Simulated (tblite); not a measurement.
Parent: `[O:1]=[C:2]([OH:3])[C:4]#[C:5][CH2:6][N:7]([SiH3:8])[SiH3:9]` with O1–C2–O3–H 0°, C5–C6–N7–Si8 81°, C4H9NO2Si2.

Structures optimised with GFN2-xTB, isolated species. One conformer each, not checked by frequencies here.

```tsv
coordinate of the parent	value
O1=C2	1.204 Å
C2–O3	1.341 Å
C2–C4	1.436 Å
C4≡C5	1.204 Å
C5–C6	1.447 Å
C6–N7	1.452 Å
N7–Si8	1.740 Å
N7–Si9	1.742 Å
O1–C2–O3	123.4°
O1–C2–C4	124.7°
O3–C2–C4	112.0°
C2–C4–C5	177.4°
C4–C5–C6	174.3°
C5–C6–N7	111.1°
C6–N7–Si8	115.8°
C6–N7–Si9	115.9°
Si8–N7–Si9	125.4°
```

Task: In one relative the bonds that all share with the parent change as follows (parent's numbers): O1–C2 +0.002, C2–O3 +0.004, C2–C4 +0.033, C4–C5 +0.127, C5–C6 +0.043 Å. Which is it?
A. `[O:1]=[C:2]([OH:3])/[CH:4]=[CH:5]/[CH2:6][N:7]([SiH3:8])[SiH3:9]` with O1–C2–O3–H 0°, O1–C2–C4–C5 -2°, C4–C5–C6–N7 -123°, C5–C6–N7–Si8 -87°
B. `[O:1]=[C:2]([OH:3])[C:4]#[C:5][CH2:6][SiH2:7][N:8]([SiH3:9])[SiH3:10]` with O1–C2–O3–H 0°, C5–C6–Si7–N8 180°, C6–Si7–N8–Si9 -24°
C. `[O:1]=[C:2]([OH:3])[C:4]#[C:5][CH2:6][NH:7][SiH3:8]` with O1–C2–O3–H 0°, C5–C6–N7–Si8 -148°

Result: A. The changes in all of them (Å):

```json
{"SMILES": "O=C(O)C#CC[SiH2]N([SiH3])[SiH3]", "O1–C2": "+0.002", "C2–O3": "+0.006", "C2–C4": "-0.008", "C4–C5": "+0.002", "C5–C6": "-0.022"}
{"SMILES": "O=C(O)/C=C/CN([SiH3])[SiH3]", "O1–C2": "+0.002", "C2–O3": "+0.004", "C2–C4": "+0.033", "C4–C5": "+0.127", "C5–C6": "+0.043"}
{"SMILES": "O=C(O)C#CCN[SiH3]", "O1–C2": "-0.001", "C2–O3": "0.000", "C2–C4": "0.000", "C4–C5": "0.000", "C5–C6": "+0.001"}
```

Atoms are paired thus: O=C(O)C#CC[SiH2]N([SiH3])[SiH3]: O1 = O1, C2 = C2, O3 = O3, C4 = C4, C5 = C5, C6 = C6; O=C(O)/C=C/CN([SiH3])[SiH3]: O1 = O1, C2 = C2, O3 = O3, C4 = C4, C5 = C5, C6 = C6, N7 = N7, Si8 = Si9, Si9 = Si8; O=C(O)C#CCN[SiH3]: O1 = O1, C2 = C2, O3 = O3, C4 = C4, C5 = C5, C6 = C6, N7 = N7, Si8 = Si8.

All values are computed, not measured.

Timing: 4 timed runs behind this (GFN2-xTB geometry optimisation; inputs of 15 to 21 atoms) took 1.6 to 4.2 s of wall time each, on one thread of Arm Neoverse N1. The hosts were shared, so the times are rough.
